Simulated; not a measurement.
The multiplicity was assumed; other spin states weren't computed. def2 core potentials replace the inner electrons of Sb.

Species: Sb4O6 (charge 0, multiplicity 1).

Q: Give a relaxed geometry from the program with B3LYP-D3(BJ)/def2-SVP.

A: the end point of this relaxation.
Z-matrix (Å, degrees):
```
O
Sb 1 1.9932
O 2 1.9932 1 97.57
Sb 3 1.9932 2 129.93 1 49.36
O 4 1.9932 3 97.57 2 -49.36
Sb 5 1.9932 4 129.93 3 49.37
O 6 1.9932 5 97.57 4 49.36
O 4 1.9932 3 97.57 2 49.36
Sb 8 1.9932 4 129.93 3 -49.36
O 9 1.9932 8 97.57 4 49.36
```
